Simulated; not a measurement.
Results of a calculation; reference values are marked as such.
Excited configurations of Ra I: one electron is placed in a higher orbital outside [Rn] 7s1. The ground configuration is [Rn] 7s2. Code: a radial shooting solver on a logarithmic mesh with Libxc functionals. Model: scalar-relativistic Kohn-Sham, BLYP, spin-polarised, spherical densities, point nucleus; open shells are filled with parallel spins first (spin-orbit coupling, left out, can overturn this in heavy ions). Excitation = E - E(ground); binding = E(ion) - E, where the ion is the core of charge +1; n* = 1/sqrt(2 binding) in atomic units, and the quantum defect is n - n*.

| outer orbital | excitation (eV) | binding (eV) | n* | quantum defect | eigenvalue (eV) |
|---|---|---|---|---|---|
| 6d | 1.729 | 3.538 | 1.961 | 4.039 | -1.170 |
| 7p | 2.124 | 3.143 | 2.080 | 4.920 | -1.591 |
| 7d | 3.927 | 1.341 | 3.186 | 3.814 | -0.641 |

The Delta-SCF ionisation energy is 5.267 eV (NIST Atomic Spectra Database: 5.278 eV, measured). Self-interaction in the functional shifts the binding energies and quantum defects, so they are the method's values and not measured ones.

Timing: 5 timed runs behind this took 0.37 to 0.73 s of wall time each (median 0.38 s), on one thread (processor not recorded).
